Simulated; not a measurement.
Input (HF/def2-TZVP):

Input:
```yaml
crystal:
  periodic: [false, false, false]
  atoms:
    - {symbol: Lu, position_ang: [-0.00000000, -0.00000000, -0.02644740]}
    - {symbol: H, position_ang: [0.00000000, 0.00000000, 1.87776509]}
basis:
  gaussian:
    orbitals: def2-TZVP
hamiltonian:
  xc: {name: HF}
relax: {f_tol: 0.003, max_steps: 100}
```

Output:

```
Functional definition: HF
integrals: 0.04 GiB planned
761 factors; integrals over basis functions are off by at most 3.0e-4 eV
mean field: 0.23 GiB planned
mean field evaluation 1: about -33550.3809 eV, gradient 1.2e1 eV
mean field evaluation 2: about -33550.3902 eV, gradient 1.2e1 eV
mean field evaluation 4: about -33551.0657 eV, gradient 5.1e0 eV
mean field evaluation 8: about -33551.0911 eV, gradient 2.1e-1 eV
mean field -33551.09155008 eV, -1232.9798727189 hartree, gradient 9.1e-6 eV, S^2 0.000000; 0 other end points of the search recorded, 0 dependent functions left out
the calculation of the forces begins
reference -33551.09155008 eV, -1232.9798727189 hartree; 22, 22 occupied and 80, 80 virtual orbitals, 761 factors
relax step   1: F+E_penalty+E_count = -33551.09155008 eV  Δ(F+E_penalty+E_count) = +0.000e0 eV  max|allowed force component| = 4.429e-1 eV/Å  Δτ_max = 0.0000 Å  (43 SCF iters, accepted)
these checks for a lower state are left out or cut short: starts, cluster_reference, orbital_swaps, neighbouring_geometries, increment
integrals: 0.04 GiB planned
761 factors; integrals over basis functions are off by at most 2.9e-4 eV
mean field: 0.23 GiB planned
mean field evaluation 16: about -33551.0663 eV, gradient 1.2e-1 eV
mean field -33551.07643120 eV, -1232.9793171103 hartree, gradient 1.5e-5 eV, S^2 0.000000; 0 other end points of the search recorded, 0 dependent functions left out
the calculation of the forces begins
reference -33551.07643120 eV, -1232.9793171103 hartree; 22, 22 occupied and 80, 80 virtual orbitals, 761 factors
relax step   2: F+E_penalty+E_count = -33551.07643120 eV  Δ(F+E_penalty+E_count) = +1.512e-2 eV  max|allowed force component| = 5.959e-1 eV/Å  Δτ_max = 0.0664 Å  (39 SCF iters, rejected (line search))
these checks for a lower state are left out or cut short: starts, cluster_reference, orbital_swaps, neighbouring_geometries, increment
integrals: 0.04 GiB planned
761 factors; integrals over basis functions are off by at most 3.0e-4 eV
mean field: 0.23 GiB planned
mean field -33551.10228349 eV, -1232.9802671642 hartree, gradient 1.4e-5 eV, S^2 0.000000; 0 other end points of the search recorded, 0 dependent functions left out
the calculation of the forces begins
reference -33551.10228349 eV, -1232.9802671642 hartree; 22, 22 occupied and 80, 80 virtual orbitals, 761 factors
relax step   3: F+E_penalty+E_count = -33551.10228349 eV  Δ(F+E_penalty+E_count) = -1.073e-2 eV  max|allowed force component| = 2.396e-3 eV/Å  Δτ_max = 0.0250 Å  (42 SCF iters, accepted)
integrals: 0.04 GiB planned
761 factors; integrals over basis functions are off by at most 3.0e-4 eV
mean field: 0.23 GiB planned
mean field evaluation 32: about -33551.1023 eV, gradient 1.4e-5 eV
mean field -33551.10228349 eV, -1232.9802671642 hartree, gradient 1.4e-5 eV, S^2 0.000000; 1 other end points of the search recorded, 0 dependent functions left out
the calculation of the forces begins
reference -33551.10228349 eV, -1232.9802671642 hartree; 22, 22 occupied and 80, 80 virtual orbitals, 761 factors
Total energy: -33551.10228349 eV, -1232.9802671642 hartree
Atom 0 at    -0.000000     0.000000    -0.051490 Å, force    -0.000000    -0.000000     0.002396 eV/Å
Atom 1 at     0.000000    -0.000000     1.902807 Å, force     0.000000     0.000000    -0.002396 eV/Å
Dipole moment:     0.000000     0.000000    -0.295912 e Å
```
